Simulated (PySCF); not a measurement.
## Removing the step error of a finite difference

System: CH₅Cl₂NSi, singlet, at a GFN2-xTB geometry. Level: PySCF with PBE0/6-31G, polarisability. Sums are taken with unrounded values, so a last digit can differ.

Second differences of the energy in a field along z gave a polarisability along z of 47.844 bohr³ at step 0.005 and 47.919 bohr³ at step 0.02 (atomic units).

Task: Extrapolate to zero step.

Result: The leading error of a symmetric difference goes as h², so A(h) = A0 + c h². Then c = (47.919 - (47.844))/(0.02² - 0.005²) = 198 (atomic units) and A0 = 47.844 - c × 0.005² = 47.839 bohr³. The analytic value from the same program and level is 47.839 bohr³: the smaller step missed it by 0.005, the extrapolation by 0.000.
